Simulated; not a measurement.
Consider the substitution at a C–C bond: `C#CCCN` + `[SiH3][SeH]` → `C#C[Se][SiH3]` + `CCN`.

Gas-phase electronic energies from the program, PBE0-D4/def2-TZVP geometries. CBS: MP2 limit from def2 TZ/QZ plus the TZ coupled-cluster correction, frozen cores. Functionals use def2-TZVPP. For Se outer-core shells are correlated without core-valence functions, which leaves a few kJ/mol of doubt a bond. Scalar relativity is left out up to krypton. Each species was taken in one conformer, which may not be the lowest.

Task: Is it downhill or uphill in electronic energy at CCSD(T)/CBS, and by how much? (An estimate is asked.)

Result: Computed: Uphill: ΔE = +4.7 kcal/mol.

Task: What do these levels give: PBE0-D4, ωB97X-V, B2PLYP, MP2/def2-TZVPP, SCS-MP2/def2-QZVPP, MP2/CBS(def2)? (Estimate.)

Result: Computed: PBE0-D4 4.8, ωB97X-V 5.2, B2PLYP 4.1, MP2/def2-TZVPP 3.0, SCS-MP2/def2-QZVPP 3.6, MP2/CBS(def2) 3.6 kcal/mol.

Largest T1 diagnostic among the species: 0.011.

From PBE to PBE0 (25 % exact exchange), in def2-TZVPP and without D4, ΔE moves by +1.2 kcal/mol. In def2-TZVPP, CCSD(T) changes the Hartree–Fock value by −3.1 kcal/mol (the triples alone add −0.7 kcal/mol) and MP2 changes it by −4.2 kcal/mol.

Wall times of runs on species here (6 to 12 atoms): PBE0-D4/def2-TZVPP single point (4 runs), 1.2 to 3.8 s each; CCSD(T)/def2-TZVPP single point (4 runs), 10 s to 3.6 min each. They ran on 2 to 4 threads of Arm Neoverse N1 or Arm Neoverse V2 (where recorded). Some hosts were shared with other jobs. The program was a development build.
